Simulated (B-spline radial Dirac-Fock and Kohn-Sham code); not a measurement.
Rn⁷⁹⁺: eigenvalues, ΔSCF and the reference

System: radon as Rn⁷⁹⁺, configuration 1s2 2s2 2p3.

The density-functional columns are spherical, spin-unpolarised Dirac-Kohn-Sham results without Breit or QED terms: −ε is minus the orbital energy of the initial state and ΔSCF the difference of two total energies. The reference in the last column comes from relaxed Dirac-Fock hole states (ΔSCF) with Breit and QED corrections and a finite nucleus. All numbers are from a radial finite-basis atomic code, in eV; a selection of levels is shown. The Kohn-Sham columns are given as differences from the reference. For the 1s level of heavy atoms much of the gap between ΔSCF and the reference is the Breit and QED part, -530.7 eV here; for other levels the error of the functional can be larger.

```tsv
level	LDA −ε − DF	LDA ΔSCF − DF	Dirac-Fock
K	-220.2	+549.1	107848.4
L1	-135.5	+55.4	26327.6
L2,3	-164.6	+46.8	23987.5
```

Values without a named source are computed, but for edge energies of neutral atoms, which are taken from tables.
